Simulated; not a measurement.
I$_{4}$Ta (SMILES [I][Ta]([I])([I])[I]), doublet, geometry from GFN2-xTB (such geometries of metal compounds can be far from the true shape) (the multiplicity is a formal guess) (core potentials on I, Ta); HF/def2-SVP.

Starting point, a job that works:

The program was given this input:
Input:
```yaml
crystal:
  periodic: [false, false, false]
  atoms:
    - {symbol: Ta, position_ang: [0.00000000, 0.00000000, -0.00000000]}
    - {symbol: I, position_ang: [2.14803797, -0.62112321, -1.53592236]}
    - {symbol: I, position_ang: [0.80329252, 0.39491315, 2.56079741]}
    - {symbol: I, position_ang: [-1.16152379, 2.26305335, -0.94253416]}
    - {symbol: I, position_ang: [-1.78980670, -2.03684329, -0.08234089]}
basis:
  gaussian:
    orbitals: def2-SVP
hamiltonian:
  xc: hf
magnetization: {spin_polarized: true, initial_magnetization: 1}
```

It converges to -1243.20001 Eh.

Edit:
Input:
```diff
   gaussian:
-    orbitals: def2-SVP
+    orbital: def2-SVP
 hamiltonian:
```

**Question.** What happens when this is run?

**Answer.** A key is misspelt. The program stops before any SCF cycle: `Error: YAML parse error: error: line 11 column 5: unknown field 'orbital', expected one of orbitals, fitting, final_grid, nuclear_model, ghost_atoms, point_charges, symmetry_tolerance_ang, pivot_positions_ang, initial_orbitals, maximum_overlap, occupation`.

Edit:
```diff
 magnetization: {spin_polarized: true, initial_magnetization: 1}
+total_charge: 0.5
```

**Question.** What does the program do after this edit?

**Answer.** The charge isn't a whole number. The program stops before any SCF cycle: `Error: invalid value for 'total_charge': a molecule in open space takes a whole number`.

Edit:
```diff
   xc: hf
+total_charge: 1
 magnetization: {spin_polarized: true, initial_magnetization: 1}
```

**Question.** Predict the outcome of the edited job.

**Answer.** The charge was typed as 1. The program stops before any SCF cycle: `Error: a molecule whose nuclei and cores have a total charge of 113 cannot have a net charge of 1 together with 1 unpaired electrons`.

Edit:
```diff
 magnetization: {spin_polarized: true, initial_magnetization: 1}
+accuracy: tight
```

**Question.** What happens when this is run?

**Answer.** accuracy has a value that isn't offered. The program stops before any SCF cycle: `Error: YAML parse error: error: line 15 column 1: unknown variant 'tight', expected one of low, medium, high`.
